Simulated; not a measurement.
Computed with an electronic-structure code on PBE0-D4/def2-TZVP structures; ΔE is electronic, products minus reactants. CCSD(T)/CBS is the MP2 limit (def2-TZVPP, def2-QZVPP) plus CCSD(T) − MP2 in def2-TZVPP, frozen cores. DFT in def2-TZVPP. B3LYP here is the variant with VWN-RPA as its local correlation; programs differ in this. def2 core potentials past Kr. For Sn outer-core shells are correlated without core-valence functions, which leaves a few kJ/mol of doubt a bond. One conformer a species, not always the lowest.

Reaction (substitution at a C–Sn bond): `C#[C][SnH2][Cl]` + `CC(O)F` → `C#COC(C)F` + `[Cl][SnH3]`

```tsv
level	ΔE (kJ/mol)	difference from CCSD(T)/CBS
PBE-D4	99.3	-29.8
PBE0-D4	103.9	-25.2
B3LYP-D4	106.1	-23.0
ωB97X-V	109.8	-19.3
ωB97M-V	113.5	-15.6
B2PLYP	117.0	-12.1
PBE	99.7	-29.4
r2SCAN	105.9	-23.2
B3LYP	106.4	-22.7
HF/def2-TZVPP	116.7	-12.4
MP2/def2-TZVPP	132.4	3.3
CCSD/def2-TZVPP	125.6	-3.5
CCSD(T)/def2-TZVPP	126.0	-3.1
HF/def2-QZVPP	116.8	-12.3
MP2/def2-QZVPP	134.2	5.1
SCS-MP2/def2-QZVPP	132.6	3.5
CCSD(T)/CBS	129.1	0
```

Largest T1 diagnostic among the species: 0.013.

From PBE to PBE0 (25 % exact exchange), in def2-TZVPP and without D4, ΔE moves by +4.4 kJ/mol. In def2-TZVPP, CCSD(T) changes the Hartree–Fock value by +9.3 kJ/mol (the triples alone add +0.4 kJ/mol) and MP2 changes it by +15.6 kJ/mol.

CCSD(T)/CBS has its own doubt, a few kJ/mol and more with outer-core shells, so smaller differences from it don't rank the levels.

Wall-clock times of runs on species here (5 to 11 atoms): PBE-D4/def2-TZVPP single point (4 runs), 1.1 to 11 s each on 2 to 4 threads; PBE0-D4/def2-TZVP vibrational analysis (2 runs), 15 s to 3.9 min each on 2 threads. They ran on Arm Neoverse V2 or Intel Xeon at 2.5 GHz (where recorded). Some hosts were shared, and the program was a development build.
